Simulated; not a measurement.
One elementary step

Start structure (CH₆FGeN, singlet), relaxed at PBE0-D4/def2-TZVP:

Ge1  (-0.020, -1.432, 0.116)
F2  (0.156, -1.848, -1.579)
N3  (0.506, 0.265, 0.441)
C4  (-0.221, 1.406, -0.080)
H5  (1.504, 0.409, 0.467)
H6  (0.899, -2.400, 0.867)
H7  (-1.523, -1.550, 0.387)
H8  (-0.023, 2.294, 0.527)
H9  (-1.295, 1.212, -0.022)
H10  (0.015, 1.643, -1.124)
(Å)

The step: CH₆FGeN ([CH3][NH][GeH2][F]) → CH₅GeN ([CH3][N][GeH2]) + HF; bonds formed: F2–H5; bonds broken: Ge1–F2, N3–H5. Basis: def2-TZVPP and def2-QZVPP; cores frozen in the correlated methods. Filled d shells of the heavier atoms are correlated. The def2 sets are not built for correlating such inner shells, so the correlated values are less sure here. Extrapolation: Hartree–Fock as exp(−7.88 √X), correlation as X^−2.97. Energies below are by CCSD(T) at an estimated basis limit (MP2 extrapolated from triple and quadruple zeta, plus CCSD(T) − MP2 in triple zeta).

(1) What are the electronic barrier and the energy of the step, from the start structure to the end structure? (Judge from chemistry; the value comes from the calculation.)

No T1 diagnostic of these runs exceeds 0.020. The restricted Hartree–Fock reference is unstable towards an unrestricted one at one or more of these structures.

Results:

(1) By the calculation: Barrier 2.949 eV; step energy 2.364 eV (uphill); reverse barrier, their difference, 0.585 eV. Barrier and step energy count from the start structure, the reverse barrier from the end structure.

The saddle point: One imaginary mode of 640i cm⁻¹.
| pair | start (Å) | saddle (Å) | end (Å) |
| --- | --- | --- | --- |
| F2–H5 | 3.33 | 1.09 | 0.97 |
| Ge1–F2 | 1.75 | 2.35 | 3.60 |
| N3–H5 | 1.01 | 1.38 | 1.59 |

Zero-point energy (harmonic, PBE0-D4): ZPE is 1.978 eV at the start and 1.795 eV at the saddle, so the barrier goes from 2.949 to 2.766 eV.

First-order rate constant out of the start structure at 898 K by transition-state theory, with harmonic vibrational free energies alone and no tunnelling: ΔA‡ = 2.756 eV, so k = (kB T/h) exp(−ΔA‡/kB T) ≈ 10^-2 s⁻¹ (an order of magnitude at best: rotation, the number of equivalent paths and anharmonicity are left out).

Labels in which every atom is bracketed show which atoms are joined, not bond orders.

For scale, one of the runs: CCSD(T)/def2-TZVPP, 225 basis functions, launched by `dft run in.yaml --threads 4 --pin off --events-out ev --progress --plain --max-ram 9574MiB`. The run took 2.7 min on 4 CPU threads of an Arm Neoverse V1 (shared host), with 3.9 GiB of host memory at its peak.
